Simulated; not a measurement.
Basis-set extrapolation for `[NH2][Al]1[CH2][O]1` (PBE0-D4/def2-TZVP geometry, frozen core). Multiplicity 1, RHF reference.

```
                      def2-TZVPP   def2-QZVPP
                 HF  -411.509869  -411.525627
    MP2 correlation    -0.694266    -0.745400
CCSD(T) correlation    -0.742330      not run
```

Energies in hartree. Use E(X) = E(∞) + A·exp(−7.88·√X) for Hartree–Fock and E(X) = E(∞) + B·X^(−2.97) for correlation, with X = 3 and 4, and add CCSD(T) minus MP2 of the smaller set to the MP2 limit.

Q: What is the CCSD(T) energy at the basis-set limit?

A: HF limit: -411.525627 + (-0.015758) × 0.13774 = -411.52780. MP2 limit: -0.745400 + (-0.051134) × 0.74074 = -0.78328. Higher-order term: -0.742330 − (-0.694266) = -0.04806. Total: -412.35914 hartree, 2.91 eV below CCSD(T)/def2-TZVPP.

Wall-clock times of runs on this molecule (8 atoms): PBE0-D4/def2-TZVPP single point, 2.9 s; PBE0-D4/def2-TZVP vibrational analysis, 96 s. They ran on 2 threads of Arm Neoverse V1. The hosts were shared with other jobs. The program was a development build.
